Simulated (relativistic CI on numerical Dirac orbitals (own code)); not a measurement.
# One change at a time: Pu³⁵⁺

Base calculation: Dirac-Coulomb-Breit CI, orbitals from a KLI potential per configuration, model QED (radiative potential, 1s self-energy scaled to tabulated hydrogen-like ionisation energies), unscaled Slater integrals.

CI space (outside the closed core [Ar] 3d10): 4s2.4p6.4d10.4f13, 4s2.4p6.4d10.4f12.5s, 4s2.4p6.4d9.4f14, 4s2.4p6.4d10.4f11.5s2, 4s2.4p6.4d10.4f12.5p, 4s2.4p6.4d10.4f11.5s.5p, 4s2.4p5.4d10.4f14, 4s2.4p6.4d10.4f12.5d, 4s2.4p6.4d10.4f11.5p2, 4s2.4p6.4d10.4f11.5s.5d, 4s2.4p6.4d9.4f13.5s, 4s2.4p6.4d9.4f12.5s2, 4s2.4p6.4d10.4f11.5p.5d, 4s2.4p6.4d10.4f12.5f, 4s.4p6.4d10.4f14, 4s2.4p6.4d9.4f12.5s.5p, 4s2.4p6.4d9.4f13.5p, 4s2.4p6.4d8.4f14.5s, 4s2.4p6.4d10.4f12.6s, 4s2.4p6.4d10.4f11.5d2, 4s2.4p6.4d10.4f12.5g, 4s2.4p6.4d10.4f12.6p, 4s2.4p6.4d9.4f12.5p2, 4s2.4p6.4d8.4f14.5p, 4s2.4p6.4d8.4f13.5s2, 4s2.4p6.4d10.4f12.6d, 4s2.4p6.4d9.4f13.5d, 4s2.4p5.4d10.4f12.5s2, 4s2.4p6.4d8.4f14.5d, 4s2.4p5.4d10.4f13.5s, 4s2.4p6.4d10.4f12.7s, 4s2.4p5.4d9.4f14.5s, 4s2.4p6.4d9.4f13.6s. Levels of other configurations are missing.

Variants: (1) QED terms removed. Shifts of the energy above 4s2.4p6.4d10.4f13 2F°_7/2, in cm⁻¹, for the lowest level and the first level of each name with at least 55 % of one term (blank where a level changes its place among those of its configuration and J or its character, or is not in the variant):

| Level | Base | Δ(1) |
| --- | --- | --- |
| 4s2.4p6.4d10.4f13 2F°_7/2 | 0 | 0 |
| 4s2.4p6.4d10.4f13 2F°_5/2 | 106404 | -373 |
| 4s2.4p6.4d10.4f12.5s 4H_13/2 | 1585076 | -9092 |
| 4s2.4p6.4d10.4f12.5s 2H_11/2 | 1598136 | -9067 |
| 4s2.4p6.4d10.4f12.5s 4F_9/2 | 1600331 | -9075 |
| 4s2.4p6.4d10.4f12.5s 4H_9/2 | 1692068 | -9452 |
| 4s2.4p6.4d10.4f12.5s 4H_11/2 | 1692786 | -9440 |
| 4s2.4p6.4d10.4f12.5s 4F_7/2 | 1704645 | -9457 |
| 4s2.4p6.4d10.4f12.5s 4F_5/2 | 1713691 | -9441 |
| 4s2.4p6.4d10.4f12.5s 2F_7/2 | 1715884 | -9434 |
| 4s2.4p6.4d10.4f12.5s 4P_5/2 | 1753364 | -9448 |
| 4s2.4p6.4d10.4f12.5s 2I_13/2 | 1768511 | -9433 |
| 4s2.4p6.4d10.4f12.5s 2I_11/2 | 1769129 | -9432 |
| 4s2.4p6.4d10.4f12.5s 4P_3/2 | 1781341 | -9447 |
| 4s2.4p6.4d10.4f12.5s 2P_1/2 | 1791299 | -9421 |
| 4s2.4p6.4d10.4f12.5s 4H_7/2 | 1803289 | -9822 |
| 4s2.4p6.4d10.4f12.5s 2S_1/2 | 1953787 | -9773 |
| 4s2.4p6.4d10.4f12.5p 4G°_11/2 | 2179130 | -1909 |
| 4s2.4p6.4d10.4f12.5p 2K°_13/2 | 2361287 | -2251 |
| 4s2.4p6.4d10.4f12.5p 2H°_11/2 | 2365526 | -2261 |
| 4s2.4p6.4d10.4f12.5p 4I°_15/2 | 2897739 | -2138 |
| 4s2.4p6.4d10.4f12.5p 4H°_13/2 | 2923335 | -2135 |

At this charge energies of transitions that change n are usually good to better than 1 %, and those within a shell (Δn = 0) to a few per cent. Terms inside the open d or f shell come out too wide with unscaled integrals, by 10 to 20 % near the neutral atom and by less at high charge.

Ionisation energy from one configuration of each of the two ions, the ground ones as tabulated or assumed: base 1497.62 eV. The NIST ASD value (theoretical) is 1420 ± 70 eV. The gap of more than 2 % comes from missing correlation, or from a tabulated value that is itself an estimate.

LS names give the leading component of a level, which can be under half, so a name can repeat, a term be missing and a line seem to break the LS rules.

Of two timed runs behind this, the shorter took 25 s of wall time and the longer 27 s, on one thread (processor not recorded).
